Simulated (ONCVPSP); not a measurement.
# arsenic (As): ONCV pseudisation with PBEsol, scalar-relativistic reference atom.

The input file (ONCVPSP 4.0.1):

```
# ATOM AND REFERENCE CONFIGURATION
# atsym  z   nc   nv     iexc    psfile
  As 33.00    5    3  -116133      upf
#
#   n    l    f
    1    0    2.00
    2    0    2.00
    2    1    6.00
    3    0    2.00
    3    1    6.00
    3    2   10.00
    4    0    2.00
    4    1    3.00
#
# PSEUDOPOTENTIAL AND OPTIMIZATION
# lmax
    2
#
#   l,   rc,      ep,       ncon, nbas, qcut
    0    1.20    0.00    4    8    6.10
    1    2.10    0.00    4    8    3.80
    2    1.15    0.00    4    8   16.20
#
# LOCAL POTENTIAL
# lloc, lpopt,  rc(5),   dvloc0
    4    4    0.95    0.00
#
# VANDERBILT-KLEINMAN-BYLANDER PROJECTORs
# l, nproj, debl
    0    2    1.10
    1    2    1.30
    2    3    3.70
#
# MODEL CORE CHARGE
# icmod, fcfact, rcfact
    0    0.00    0.00
#
# LOG DERIVATIVE ANALYSIS
# epsh1, epsh2, depsh
   -3.00    5.00    0.02
#
# OUTPUT GRID
# rlmax, drl
    6.00    0.01
#
# TEST CONFIGURATIONS
# ncnf
    4
# nvcnf
#   n    l    f
    3
    3    2   10.00
    4    0    2.00
    4    1    2.00
#
    3
    3    2   10.00
    4    0    2.00
    4    1    1.00
#
    3
    3    2   10.00
    4    0    2.00
    4    1    0.00
#
    3
    3    2    9.00
    4    0    2.00
    4    1    3.00
#
```

Command:

```bash
oncvpsp.x < As.dat > As.out
```

Resulting log (shortened: citation, most of the input echo, consistency checks and plot data are left out):

```
ONCVPSP  (Optimized Norm-Conservinng Vanderbilt PSeudopotential)
scalar-relativistic version 4.0.1

#   n    l    f        energy (Ha)
    1    0    2.00    -4.3033646E+02
    2    0    2.00    -5.4593339E+01
    2    1    6.00    -4.7884185E+01
    3    0    2.00    -6.9789104E+00
    3    1    6.00    -4.9048089E+00
    3    2   10.00    -1.4935959E+00
    4    0    2.00    -5.3298506E-01
    4    1    3.00    -1.9096982E-01

Reference configufation results
  iterations    24
  all-electron total energy (Ha)   -2.25920662D+03

Begin loop to  construct optimized pseudo wave functions
and semi-local pseudopoentials for all angular momenta

   Wellstate for l =  0  n =  5
     eigenvalue =   0.5670
     asymptotic potential =   1.0670
     half-point radius =  3.8921

Calculating optimized projector #   1

 for l=   0

    Fraction of norm inside rc  0.124422
    Optimizing pswf for qcut=   6.09 a_B^-1,  ecut=  18.57 Ha

optimize: ERROR ps0norm > uunorm, code will stop
```

The run stopped because the continuity conditions at rc already need more norm inside rc than the all-electron wave has, so norm conservation cannot be met.

The run took about 0.37 s on one core of a shared server CPU.
